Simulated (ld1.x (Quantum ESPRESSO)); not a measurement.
## Building the ultrasoft potential for phosphorus (PW91, non-relativistic).

- Element: P (Z = 15)
- Generator: ld1.x (Quantum ESPRESSO) 7.5
- Type: ultrasoft
- Functional: PW91
- Relativity: non-relativistic
- Frozen core: [Ne]
- Valence charge: 5
- Reference configuration: 3s2 3p3
- Partial waves: 3s (bound): rcut 1.00, rcutus 1.30 bohr; 3s channel at 1.15 Ry: rcut 1.00, rcutus 1.30 bohr; 3p (bound): rcut 1.30, rcutus 1.70 bohr; 3p channel at 1.15 Ry: rcut 1.30, rcutus 1.70 bohr
- Local potential: all-electron potential smoothed inside 1.30 bohr (lloc = -1)
- Core correction: Bessel-smoothed model core, default radius (core density twice the valence density)
- Augmentation charge: PSQ, radius 1.00 bohr

All-electron outer shells of the reference configuration (PW91, non-relativistic, ld1.x):

| shell | level (eV) | outermost node (bohr) | outermost maximum (bohr) |
| --- | --- | --- | --- |
| 2p | -124.69 | – | 0.36 |
| 3s | -13.94 | 0.66 | 1.58 |
| 3p | -5.56 | 0.64 | 1.83 |

What the tests gave:

```
Cutoffs needed                            : 18 Ry and 40 Ry (the cutoffs (Ry, on a coarse ladder) from which the occupation-weighted sum of valence levels, in a spherical-Bessel basis at the reference potential, stays within 10 and 1 mRy of its value at 400 Ry)
Ghost test                                : ghost state, extra bound levels that the all-electron valence spectrum of the same l lacks: s at -17.3 eV; a true bound ghost makes a file unfit for plane-wave use (spherical-Bessel basis up to 400 Ry, 20 bohr box)
Configuration tests                       : test run stopped at test 3 of 7 (negative rho)
Lowest eigenvalue of the overlap operator : 0.59 (s channel)
Density cutoff estimated by the generator : 243 Ry
```

Generation and tests took about 2 s on one core of a shared server CPU.
